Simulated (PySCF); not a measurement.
C₂H₃BCl₂FN (SMILES CC#N.FB(Cl)Cl), singlet, geometry from GFN2-xTB, with bond 2-1 at 1.4 times its length; PySCF with CASSCF(6,6)/STO-3G.

Here is a job for PySCF.
```python
from pyscf import gto, scf, mcscf
import numpy

mol = gto.M(
    atom='''
B    -0.13841066   -0.07640765    0.77065541
F    -0.39956988    0.91601690    2.34748703
Cl    1.40529043   -1.06485352    0.76470873
Cl   -1.61990646   -1.01097017    0.22988858
C     0.52847452    1.73176430   -2.79208491
C     0.28487835    1.27654577   -1.47621030
N     0.08706148    0.91349783   -0.40432327
H    -0.35411500    1.54784128   -3.40633945
H     1.37933377    1.18730327   -3.20480947
H     0.75033595    2.79934766   -2.78292133
''',
    basis='sto-3g',
    verbose=4,
)

mf = scf.RHF(mol)
mf.kernel()
mc = mcscf.CASSCF(mf, 6, 6)
mc.fix_spin_(ss=0.0)
mc.kernel()
occ = numpy.linalg.eigvalsh(mc.fcisolver.make_rdm1(mc.ci, mc.ncas, mc.nelecas))[::-1]
ss = mc.fcisolver.spin_square(mc.ci, mc.ncas, mc.nelecas)[0]
print('natural occupations', occ.round(4), ' <S^2>', round(ss, 4))
```

Output, abridged:

```
PySCF version 2.14.0

[INPUT] verbose = 4
[INPUT] num. atoms = 10
[INPUT] num. electrons = 70
[INPUT] charge = 0
[INPUT] spin (= nelec alpha-beta = 2S) = 0
[INPUT] symmetry False subgroup None
[INPUT] Mole.unit = angstrom
[INPUT] Symbol           X                Y                Z      unit          X                Y                Z       unit  Magmom
[...]
nuclear repulsion = 386.81072571673
number of shells = 28
number of NR pGTOs = 138
number of NR cGTOs = 46
basis = sto-3g
ecp = {}

******** <class 'pyscf.scf.hf.RHF'> ********
method = RHF
initial guess = minao
damping factor = 0
level_shift factor = 0
DIIS = <class 'pyscf.scf.diis.CDIIS'>
diis_start_cycle = 1
diis_space = 8
diis_damp = 0
SCF conv_tol = 1e-09
SCF conv_tol_grad = None
SCF max_cycles = 50
direct_scf = True
direct_scf_tol = 1e-13
Set gradient conv threshold to 3.16228e-05
Initial guess from minao.
init E= -1162.04648496129
[...]
cycle= 1 E= -1161.58135027912  delta_E= 0.465  |g|= 0.682  |ddm|= 4.06
[...]
cycle= 2 E= -1161.81158490177  delta_E= -0.23  |g|= 0.385  |ddm|= 1.73
[...]
cycle= 3 E= -1161.85587901357  delta_E= -0.0443  |g|= 0.0785  |ddm|= 0.511
[...]
cycle= 4 E= -1161.85863720334  delta_E= -0.00276  |g|= 0.0488  |ddm|= 0.162
[...]
cycle= 5 E= -1161.85937920233  delta_E= -0.000742  |g|= 0.00533  |ddm|= 0.0704
[...]
cycle= 6 E= -1161.85939696252  delta_E= -1.78e-05  |g|= 0.00124  |ddm|= 0.0129
[...]
cycle= 7 E= -1161.85939800593  delta_E= -1.04e-06  |g|= 0.000367  |ddm|= 0.00313
[...]
cycle= 8 E= -1161.85939817108  delta_E= -1.65e-07  |g|= 0.000192  |ddm|= 0.00109
[...]
cycle= 9 E= -1161.85939823949  delta_E= -6.84e-08  |g|= 5.32e-05  |ddm|= 0.00102
[...]
cycle= 10 E= -1161.85939824379  delta_E= -4.3e-09  |g|= 9.05e-06  |ddm|= 0.000287
[...]
cycle= 11 E= -1161.85939824388  delta_E= -8.94e-11  |g|= 2.21e-06  |ddm|= 3.66e-05
[...]
Extra cycle  E= -1161.85939824388  delta_E= -4.09e-12  |g|= 1.12e-06  |ddm|= 4.77e-06
converged SCF energy = -1161.85939824388

******** <class 'pyscf.mcscf.mc1step.CASSCF'> ********
CAS (3e+3e, 6o), ncore = 32, nvir = 8
max_cycle_macro = 50
max_cycle_micro = 4
conv_tol = 1e-07
conv_tol_grad = None
orbital rotation max_stepsize = 0.02
orbital rotation threshold for CI restart = 0.01
augmented hessian ah_max_cycle = 30
augmented hessian ah_conv_tol = 1e-12
augmented hessian ah_linear dependence = 1e-14
augmented hessian ah_level shift = 1e-08
augmented hessian ah_start_tol = 2.5
augmented hessian ah_start_cycle = 3
augmented hessian ah_grad_trust_region = 3
kf_trust_region = 3
kf_interval = 4
ci_response_space = 4
ci_grad_trust_region = 3
with_dep4 0
natorb = False
canonicalization = True
sorting_mo_energy = False
ao2mo_level = 2
internal_rotation = False
******** <class 'pyscf.fci.addons.SpinPenaltyFCISolver'> ********
max. cycles = 50
conv_tol = 1e-08
davidson only = True
linear dependence = 1e-12
level shift = 0.001
max iter space = 12
nroots = 1
pspace_size = 400
spin = None
CASCI E = -1161.88192725910  S^2 = 0.0000000
Set conv_tol_grad to 0.000316228
macro iter   1 ( 21 JK    4 micro), CASSCF E = -1161.91223367477  dE = -3.03064157e-02  S^2 = 0.0000000
               |grad[o]|=0.0481  |grad[c]|=0.0279  |ddm|=0.0977  |maxRot[o]|=0.274
macro iter   2 ( 21 JK    4 micro), CASSCF E = -1161.91767558105  dE = -5.44190628e-03  S^2 = 0.0000000
               |grad[o]|=0.0319  |grad[c]|=0.00923  |ddm|=0.0184  |maxRot[o]|=0.139
macro iter   3 ( 21 JK    4 micro), CASSCF E = -1161.91840457790  dE = -7.28996857e-04  S^2 = 0.0000000
               |grad[o]|=0.013  |grad[c]|=0.0267  |ddm|=0.0244  |maxRot[o]|=0.274
macro iter   4 ( 17 JK    4 micro), CASSCF E = -1161.91909719304  dE = -6.92615135e-04  S^2 = 0.0000000
               |grad[o]|=0.00906  |grad[c]|=0.0171  |ddm|=0.017  |maxRot[o]|=0.192
macro iter   5 ( 21 JK    4 micro), CASSCF E = -1161.92032126984  dE = -1.22407681e-03  S^2 = 0.0000000
               |grad[o]|=0.00766  |grad[c]|=0.0139  |ddm|=0.0103  |maxRot[o]|= 0.25
[...]
               |grad[o]|=0.00608  |grad[c]|=0.00947  |ddm|=0.00801  |maxRot[o]|=0.082
macro iter  32 ( 21 JK    4 micro), CASSCF E = -1161.93911225492  dE =  5.46174319e-05  S^2 = 0.0000000
               |grad[o]|=0.00698  |grad[c]|=0.0133  |ddm|=0.00434  |maxRot[o]|=0.0109
macro iter  33 ( 21 JK    4 micro), CASSCF E = -1161.93985363529  dE = -7.41380378e-04  S^2 = 0.0000000
               |grad[o]|=0.00687  |grad[c]|=0.00479  |ddm|=0.00361  |maxRot[o]|=0.0355
macro iter  34 ( 12 JK    3 micro), CASSCF E = -1161.94130741451  dE = -1.45377922e-03  S^2 = 0.0000000
               |grad[o]|=0.00702  |grad[c]|=0.00437  |ddm|=0.00631  |maxRot[o]|=0.0705
macro iter  35 ( 21 JK    4 micro), CASSCF E = -1161.94122035217  dE =  8.70623373e-05  S^2 = 0.0000000
               |grad[o]|=0.00688  |grad[c]|=0.00964  |ddm|=0.00389  |maxRot[o]|=0.012
macro iter  36 ( 21 JK    4 micro), CASSCF E = -1161.94189522129  dE = -6.74869122e-04  S^2 = 0.0000000
               |grad[o]|=0.00688  |grad[c]|=0.00303  |ddm|=0.00327  |maxRot[o]|=0.0329
macro iter  37 ( 12 JK    3 micro), CASSCF E = -1161.94310952012  dE = -1.21429882e-03  S^2 = 0.0000000
               |grad[o]|=0.00653  |grad[c]|=0.00119  |ddm|=0.00543  |maxRot[o]|=0.068
macro iter  38 ( 21 JK    4 micro), CASSCF E = -1161.94306153706  dE =  4.79830583e-05  S^2 = 0.0000000
               |grad[o]|=0.00544  |grad[c]|=0.00673  |ddm|=0.00286  |maxRot[o]|=0.00589
macro iter  39 ( 21 JK    4 micro), CASSCF E = -1161.94356058096  dE = -4.99043897e-04  S^2 = 0.0000000
               |grad[o]|=0.00551  |grad[c]|=0.00206  |ddm|=0.00269  |maxRot[o]|=0.0323
macro iter  40 ( 10 JK    3 micro), CASSCF E = -1161.94416402893  dE = -6.03447972e-04  S^2 = 0.0000000
               |grad[o]|=0.00478  |grad[c]|=0.0012  |ddm|=0.00271  |maxRot[o]|=0.0492
macro iter  41 ( 21 JK    4 micro), CASSCF E = -1161.94414092140  dE =  2.31075285e-05  S^2 = 0.0000000
               |grad[o]|=0.00353  |grad[c]|=0.0049  |ddm|=0.0021  |maxRot[o]|=0.00431
macro iter  42 ( 15 JK    3 micro), CASSCF E = -1161.94452854785  dE = -3.87626448e-04  S^2 = 0.0000000
               |grad[o]|=0.00362  |grad[c]|=0.00167  |ddm|=0.00177  |maxRot[o]|=0.0442
macro iter  43 ( 20 JK    4 micro), CASSCF E = -1161.94457413459  dE = -4.55867414e-05  S^2 = 0.0000000
               |grad[o]|=0.00235  |grad[c]|=0.00298  |ddm|=0.00139  |maxRot[o]|=0.00958
macro iter  44 ( 17 JK    4 micro), CASSCF E = -1161.94455830733  dE =  1.58272642e-05  S^2 = 0.0000000
               |grad[o]|=0.00216  |grad[c]|=0.00316  |ddm|=0.0011  |maxRot[o]|=0.00857
macro iter  45 ( 21 JK    4 micro), CASSCF E = -1161.94472969030  dE = -1.71382972e-04  S^2 = 0.0000000
               |grad[o]|=0.00225  |grad[c]|=0.00124  |ddm|=0.000434  |maxRot[o]|=0.0321
macro iter  46 ( 14 JK    4 micro), CASSCF E = -1161.94475107461  dE = -2.13843118e-05  S^2 = 0.0000000
               |grad[o]|=0.00116  |grad[c]|=0.0014  |ddm|=0.000664  |maxRot[o]|=0.00896
macro iter  47 (  4 JK    1 micro), CASSCF E = -1161.94479138136  dE = -4.03067534e-05  S^2 = 0.0000000
               |grad[o]|=0.000956  |grad[c]|=0.0016  |ddm|=0.000484  |maxRot[o]|=0.0222
macro iter  48 (  3 JK    1 micro), CASSCF E = -1161.94479151710  dE = -1.35732535e-07  S^2 = 0.0000000
               |grad[o]|=0.000124  |grad[c]|=0.000115  |ddm|=8.08e-05  |maxRot[o]|=0.00149
macro iter  49 (  3 JK    1 micro), CASSCF E = -1161.94479151941  dE = -2.31602826e-09  S^2 = 0.0000000
               |grad[o]|=3.94e-05  |grad[c]|=2.19e-05  |ddm|=2.35e-05  |maxRot[o]|=0.000117
1-step CASSCF converged in  49 macro (916 JK 182 micro) steps
CASSCF canonicalization
Density matrix diagonal elements [1.98114129 1.98167698 1.85948375 0.02984663 0.01764237 0.13020897]
CASSCF energy = -1161.94479151941
CASCI E = -1161.94479151941  E(CI) = -7.67589002967861  S^2 = 0.0000000
natural occupations [1.9821 1.9817 1.8615 0.1388 0.0192 0.0167]  <S^2> 0.0
```
